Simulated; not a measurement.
Reactions of `C[SiH2]N[SiH2]F`.

Computed with an electronic-structure code on PBE0-D4/def2-TZVP structures; ΔE is electronic, products minus reactants. CCSD(T)/CBS is the MP2 limit (def2-TZVPP, def2-QZVPP) plus CCSD(T) − MP2 in def2-TZVPP, frozen cores. This one scheme is used for every species. DFT in def2-TZVPP. Each species was taken in one conformer, which may not be the lowest.

```
                                                                           reaction  PBE0-D4 (kJ/mol)  B2PLYP (kJ/mol)  PBE-D4 (kJ/mol)
                                         `C[SiH2]N[SiH2]F` → `CN[SiH2]F` + `[SiH2]`               380              368              368
                        `C[SiH2]N[SiH2]F` + `OB(O)S` → `C[SiH2]SB(O)O` + `N[SiH2]F`               -19              -11              -21
                                              `C[SiH2]N[SiH2]F` → `F[SiH2]NC[SiH3]`               152              160              146
                `C[SiH2]N[SiH2]F` + `N[SiH](N)O` → `CN[SiH](N)O` + `F[SiH2]N[SiH3]`                88               88               87
`C[SiH2]N[SiH2]F` + `BC([SiH3])[SiH2]Cl` → `BC([SiH3])[SiH2]F` + `C[SiH2]N[SiH2]Cl`                 6                6                6
                              `C[SiH2]N[SiH2]F` + `FCS` → `C[SiH2]SCF` + `N[SiH2]F`                -9               -1              -12
                                          `C[SiH2]N[SiH2]F` → `N[SiH2]F` + `C[SiH]`               298              286              285
```

(1) Give the CCSD(T)/CBS values in the same order. (Estimate.)

Largest T1 diagnostic: 0.014, for `[SiH2]`.

Results:

(1) The calculation gave: 376, -13, 160, 91, 7, -2, 294 kJ/mol.

Wall times of runs on species here (3 to 13 atoms): PBE-D4/def2-TZVPP single point (16 runs), 0.3 to 4.3 s each on 2 to 4 threads, plus one NVIDIA H100 GPU for one of the runs; PBE0-D4/def2-TZVP vibrational analysis (11 runs), 0.9 s to 4.1 min each on 2 to 4 threads, plus one NVIDIA H100 GPU for one of the runs. They ran on various AMD EPYC, Arm Neoverse and Intel Xeon processors (where recorded). Some hosts and some GPUs were shared, so the times are rough. The program was a development build.
